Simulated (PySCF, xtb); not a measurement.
1,3-dioxetane-2-carbaldehyde (C₃H₄O₃), SMILES O=CC1OCO1. The values are those of a single conformer.

Harmonic wavenumbers (cm⁻¹) from GFN2-xTB (xtb 6.7.1) at its own minimum, in rising order: 52, 128, 285, 369, 460, 852, 887, 1001, 1027, 1072, 1080, 1082, 1104, 1138, 1185, 1249, 1263, 1345, 1487, 1815, 2813, 2873, 2879, 2913.

What does PBE-D3(BJ)/def2-SVP (PySCF) give at its own minimum? (An estimate is asked for; the answer gives what the named calculation found.)

54, 124, 319, 358, 453, 885, 892, 953, 995, 1039, 1048, 1075, 1101, 1117, 1214, 1267, 1350, 1351, 1496, 1805, 2803, 2901, 2935, 2950. Paired by order, the mean absolute difference is 23 cm⁻¹ and the zero-point energies are 43.4 and 43.6 kcal/mol.
